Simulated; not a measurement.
C$_{5}$H$_{5}$In (SMILES [In+].c1cc[cH-]c1), singlet, at a GFN2-xTB geometry (such geometries of metal compounds can be far from the true shape) (all electrons, no relativity); CASSCF(4,5)/STO-3G.

The input:
Input:
```yaml
crystal:
  periodic: [false, false, false]
  atoms:
    - {symbol: In, position_ang: [0.68472972, 0.06908371, -0.69010922]}
    - {symbol: C, position_ang: [-0.47338954, -1.12893191, 1.32207802]}
    - {symbol: C, position_ang: [-1.47217407, -0.97950852, 0.34603725]}
    - {symbol: C, position_ang: [-1.74598829, 0.39144191, 0.21159709]}
    - {symbol: C, position_ang: [-0.91643026, 1.08931249, 1.10454927]}
    - {symbol: C, position_ang: [-0.12992098, 0.14966979, 1.79086424]}
    - {symbol: H, position_ang: [-0.12410565, -2.06628692, 1.73016396]}
    - {symbol: H, position_ang: [-2.02137250, -1.78244588, -0.12389941]}
    - {symbol: H, position_ang: [-2.54150335, 0.82177829, -0.37927867]}
    - {symbol: H, position_ang: [-0.96569505, 2.14743630, 1.31695162]}
    - {symbol: H, position_ang: [0.52833889, 0.36251384, 2.62065887]}
basis:
  gaussian:
    orbitals: STO-3G
hamiltonian:
  xc: hf
magnetization: {spin_polarized: false}
correlation: {active_space: {window: {electrons: 4, orbitals: 5}}}
```

### Question
What does the program print? Leave out banner, timings and long lists.

### Answer

```
Functional definition: HF
790 factors; integrals over basis functions are off by at most 7.2e-5 eV
mean field evaluation 1: about -159804.8870 eV, gradient 1.4e1 eV
mean field evaluation 2: about -159805.1512 eV, gradient 1.4e1 eV
mean field evaluation 4: about -159806.0038 eV, gradient 2.0e-1 eV
mean field evaluation 8: about -159806.0059 eV, gradient 3.5e-4 eV
mean field -159806.00587186 eV, -5872.7623953894 hartree, gradient 1.2e-6 eV, S^2 0.000000; 0 other end points of the search recorded, 0 dependent functions left out
reference -159806.00587186 eV, -5872.7623953894 hartree; 42, 42 occupied and 15, 15 virtual orbitals, 790 factors
state -159807.22300811 eV, -5872.8071243218 hartree
Total energy: -159807.22300811 eV, -5872.8071243218 hartree
```
